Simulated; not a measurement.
`C[BH][Al]([CH3])[F]` + CH₃OH → `C[O][Al]([CH3])[F]` + `BC` at 400 K and 1 bar (cleavage of the Al–B bond).

Calculated with an electronic-structure code (gas phase, PBE0-D4/def2-TZVP geometries, no zero-point term in ΔE). CCSD(T)/CBS adds triple-zeta CCSD(T) − MP2 to the extrapolated MP2 energy (def2 sets, frozen cores). This one scheme is used for every species. Each species was taken in one conformer, which may not be the lowest.

```csv
species,CCSD(T)/CBS energy (Eh),H − E (kJ/mol),S (J/(mol·K))
`C[BH][Al]([CH3])[F]`,-446.98354,265.1,432.1
CH₃OH,-115.61712,151.2,252.6
`C[O][Al]([CH3])[F]`,-496.83409,247.2,410.9
`BC`,-65.83255,164.9,265.6
```

H − E and S are ideal-gas, rigid-rotor, harmonic terms from PBE0-D4/def2-TZVP, for one conformer and one mirror image of each species. 1 Eh = 2625.50 kJ/mol, R = 8.31446 J/(mol·K).

By hand: ΔE, ΔH, ΔS and ΔG.

ΔE = (-496.83409) + (-65.83255) − (-446.98354) − (-115.61712) = -0.06598 Eh = -173.2 kJ/mol. Δ(H − E) = 247.2 + 164.9 − 265.1 − 151.2 = -4.2, so ΔH = -177.4 kJ/mol. ΔS = 410.9 + 265.6 − 432.1 − 252.6 = -8.2 J/(mol·K). ΔG = -177.4 − 400 × (-8.2)/1000 = -174.1 kJ/mol.

By hand: the equilibrium constant, and the temperature at which ΔG would vanish if ΔH and ΔS stayed fixed.

log₁₀ K = −ΔG/(RT ln 10) = 22.7. ΔG = 0 at ΔH/ΔS = 21634 K, far beyond where these terms or the molecules hold.

The number of gas molecules stays the same, so ΔS is small and ΔH decides. A doubt of 5 kJ/mol in ΔE shifts log₁₀ K by 0.7 here. Other conformers and mirror images would add mixing entropy, several J/(mol·K) or more a flexible species. Modes under 60 cm⁻¹, often nearly free rotors, make the harmonic entropy too high. These are equilibria of isolated gas molecules and say nothing of rates. Largest T1 diagnostic: 0.012 (customary marks: 0.02 for closed shells, 0.045 for open ones).

Wall-clock times of runs on species here (6 to 12 atoms): PBE0-D4/def2-TZVP relaxation (4 runs), 6 s to 2.2 min each; PBE0-D4/def2-TZVP vibrational analysis (4 runs), 29 s to 2.5 min each. They ran on 2 to 4 threads of AMD EPYC 7R43 or Arm Neoverse V2 (where recorded). Some hosts were shared, and the program was a development build.
